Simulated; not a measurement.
```xyz
11

C     1.1031   -0.6670   -1.0438
Ge    0.0113   -0.5135    0.5442
F     1.1006   -0.2071    1.8784
C    -1.2046    1.0344    0.4803
F    -0.6307    2.0669   -0.2457
H     0.4859   -0.9328   -1.9039
H     1.5887    0.2889   -1.2410
H     1.8630   -1.4354   -0.9013
H    -0.7532   -1.7930    0.9347
H    -1.4108    1.3930    1.4927
H    -2.1535    0.7655    0.0054
```

Charge 0, multiplicity 1.

**Question.** List the PBE/def2-TZVPP orbital energies in eV. (Estimate.)

**Answer.** Computed: Occupied: -10804.95, -1338.24, -1191.68, -1191.65, -1191.64, -659.91, -658.83, -271.01, -269.10, -162.91, -114.42, -114.32, -114.29, -30.62, -30.20, -30.17, -30.13, -30.10, -29.93, -27.74, -17.78, -17.15, -13.31, -12.25, -11.96, -10.99, -10.46, -10.05, -9.56, -9.33, -8.95, -8.26, -7.74, -6.98. Lowest empty: -0.26, -0.17, 0.54, 0.71, 1.23, 1.97, 2.08, 2.39.
